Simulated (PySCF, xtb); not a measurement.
B(H)2(F)(SH2) (BFH4S), SMILES BF.S (of its parts, which are bonded in the computed structure), neutral, multiplicity 1.

The structure is a stationary point at B3LYP-D3(BJ)/def2-TZVP.

The numbers are results of C-PCM-B3LYP/def2-SVP (PySCF 2.14.0), not measurements.

The values are the electrostatic part of the solvation free energy, E(continuum) − E(gas) at the gas-phase geometry, in a cavity of scaled van der Waals radii (PySCF's table); cavitation and dispersion terms are not included. In vacuum the orbital gap is 8.17 eV. The dipole moment in vacuum is 2.63 D.

Question: Estimate the values in water (ε = 78.36), chlorobenzene (ε = 5.70), ethanol (ε = 24.85). (The exact figures need the calculation; the answer reports its results.)

Answer: 
| solvent | ε | ΔG(elec) (kcal/mol) | dipole (D) | gap (eV) |
|---|---|---|---|---|
| water | 78.36 | -5.0 | 3.24 | 8.20 |
| chlorobenzene | 5.70 | -4.1 | 3.12 | 8.28 |
| ethanol | 24.85 | -4.9 | 3.21 | 8.22 |

For comparison, GFN2-xTB/ALPB(water) (xtb, at the GFN2-xTB geometry, all terms of that model) gives -9.0 kcal/mol.
